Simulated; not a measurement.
Q: Isoelectronic series with 49 electrons, each ion in its NIST ground configuration. All-electron calculation, Dirac Kohn-Sham, PBE, spin-unpolarised, spherical densities, point nucleus; open shells fill j = l - 1/2 first. Program: a radial shooting solver on a logarithmic mesh with Libxc functionals. Total energies (hartree) and orbital eigenvalues (Ry):

| ion | configuration | E (hartree) | 4f5/2 | 4d5/2 |
|---|---|---|---|---|
| Ac40+ | [Kr] 4d10 4f3 | -24841.9248 | -130.5643 | -151.4166 |
| U43+ | [Kr] 4d10 4f3 | -26945.9279 | -149.0194 | -171.0772 |
| Cf49+ | [Kr] 4d10 4f3 | -31514.1536 | -189.3813 | -213.8474 |
| Md52+ | [Kr] 4d10 4f3 | -33994.6917 | -211.2885 | -236.9587 |

Estimate the row of Am46+ ([Kr] 4d10 4f3).

A: E (hartree) -29167.5193; 4f5/2 -168.6251; 4d5/2 -191.8872.

Timing: 5 timed runs behind this took 0.12 to 0.13 s of wall time each (median 0.12 s), on one thread (processor not recorded).
